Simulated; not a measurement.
Reactions of B2H4OS, SMILES `OBBS`.

Computed with an electronic-structure code on PBE0-D4/def2-TZVP structures; ΔE is electronic, products minus reactants. CCSD(T)/CBS is the MP2 limit (def2-TZVPP, def2-QZVPP) plus CCSD(T) − MP2 in def2-TZVPP, frozen cores. This one scheme is used for every species. DFT in def2-TZVPP. One conformer a species, not always the lowest.

| reaction | r2SCAN-D4 (kcal/mol) | PBE-D4 (kcal/mol) | PBE0-D4 (kcal/mol) |
| --- | --- | --- | --- |
| `OBBS` + `[SiH3]N[SiH3]` → `OBN([SiH3])[SiH3]` + `BS` | -32.4 | -30.2 | -31.1 |
| `OBBS` + `C[NH][Al]([CH3])[Cl]` → `CNBS` + `[CH3][Al]([Cl])[BH]O` | -1.7 | -3.9 | -3.7 |
| `OBBS` + `C=CS` → `C=CSBO` + `BS` | -22.4 | -21.4 | -21.6 |
| `OBBS` + `C=[C]1[O][Al]1[OH]` → `OB(O)BS` + `C=[C]1[O][AlH]1` | -4.6 | -5.8 | -5.5 |
| `OBBS` + `C[SiH2]O` → `O[SiH2]CBS` + `BO` | -8.6 | -7.7 | -8.3 |
| `OBBS` + `CCC` → `CC(C)BS` + `BO` | -3.3 | -2.5 | -2.9 |
| `OBBS` + `CC(C)CCl` → `CC(C)BS` + `OBCCl` | -15.3 | -14.7 | -14.6 |
| `OBBS` + NH₃ → `NBO` + `BS` | -33.6 | -31.4 | -32.4 |
| `OBBS` + `N#CO` → `N#COBO` + `BS` | -35.9 | -32.6 | -33.8 |
| `OBBS` + `CC(C)F` → `CC(C)BO` + `FBS` | -47.3 | -45.6 | -46.6 |

Q: Give the CCSD(T)/CBS values in the same order. (An estimate is asked.)

A: The calculation gave: -32.6, -2.2, -22.1, -4.0, -9.0, -4.3, -14.3, -32.7, -35.7, -48.4 kcal/mol.

Largest T1 diagnostic: 0.018, for `C=[C]1[O][AlH]1`.

Wall-clock times of runs on species here (4 to 14 atoms): PBE-D4/def2-TZVPP single point (26 runs), 0.66 to 4.5 s each; PBE0-D4/def2-TZVP vibrational analysis (22 runs), 7.5 s to 5 min each. They ran on 2 to 4 threads of various AMD EPYC, Arm Neoverse and Intel Xeon processors (where recorded). Some hosts were shared with other jobs. The program was a development build.
